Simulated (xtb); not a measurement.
H$_{2}$HfI$_{2}$, singlet, geometry from GFN2-xTB (such geometries of metal compounds can be far from the true shape). Base run: GFN1-xTB in xtb.

xtb was given this input:
```
$ xtb mol.xyz --gfn 1 --chrg 0 --uhf 0 --json

# file mol.xyz
5

Hf    -0.76624572    -0.43211545     0.54355670
I     -0.83512750     0.69617279    -2.02826489
I      1.92918833    -0.07918979     1.25216386
H     -1.75409959     0.60253026     1.62053960
H     -1.06143269    -2.19031726     0.37673281
```

Each row names what was changed in the base input (with any setting that the change needs).

```tsv
change	ΔE vs base (kcal/mol)	SCF cycles	dipole (D)
base	0.000	30	1.84
charge = 2; multiplicity = 1	767.2	14	-
charge = 0; multiplicity = 5	190.4	21	0.88
charge = 1; multiplicity = 2	313.8	14	-
charge = -1; multiplicity = 2	111.8	69	-
charge = 1; multiplicity = 4	396.8	12	-
charge = 0; multiplicity = 3	72.3	29	0.07
```

All states are at the same geometry, so the differences are vertical. In GFN-xTB differences between charges lack an empirical shift and aren't ionisation energies, and spin states lack spin polarisation.
